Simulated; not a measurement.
The same group exchange along the group B, Al, Ga, In.

Calculated with an electronic-structure code (gas phase, PBE0-D4/def2-TZVP geometries, no zero-point term in ΔE). CCSD(T)/CBS adds triple-zeta CCSD(T) − MP2 to the extrapolated MP2 energy (def2 sets, frozen cores). This one scheme is used for every species. Double bonds are as drawn, so ΔE can hold a change between cis and trans. Functionals use def2-TZVPP. Elements past krypton have def2 core potentials. For Ga, In, Se outer-core shells are correlated without core-valence functions, which leaves a few kJ/mol of doubt a bond. Scalar relativity is left out up to krypton. Each species was taken in one conformer, which may not be the lowest.

```tsv
reaction	CCSD(T)/CBS(def2) (kcal/mol)
`ClB(Cl)[SeH]` + `C=CN=C` → `C=C/N=C\[SeH]` + `ClBCl`	21.1
`[Cl][Al]([Cl])[SeH]` + `C=CN=C` → `C=C/N=C\[SeH]` + `[Cl][AlH][Cl]`	34.9
`[Cl][Ga]([Cl])[SeH]` + `C=CN=C` → `C=C/N=C\[SeH]` + `[Cl][GaH][Cl]`	?
`[Cl][In]([Cl])[SeH]` + `C=CN=C` → `C=C/N=C\[SeH]` + `[Cl][InH][Cl]`	32.3
```

**Question.** Fill in the missing values. (Estimate.)

**Answer.** The program gave: `[Cl][Ga]([Cl])[SeH]` + `C=CN=C` → `C=C/N=C\[SeH]` + `[Cl][GaH][Cl]`: +30.8 kcal/mol.

Largest T1 diagnostic: 0.013, for `[Cl][InH][Cl]`.

Wall times of runs on species here (4 to 10 atoms): PBE0-D4/def2-TZVPP single point (10 runs), 0.9 to 4.7 s each; PBE0-D4/def2-TZVP vibrational analysis (9 runs), 11 s to 2 min each. They ran on 2 to 4 threads of various AMD EPYC and Arm Neoverse processors (where recorded). Some hosts were shared, and the program was a development build.
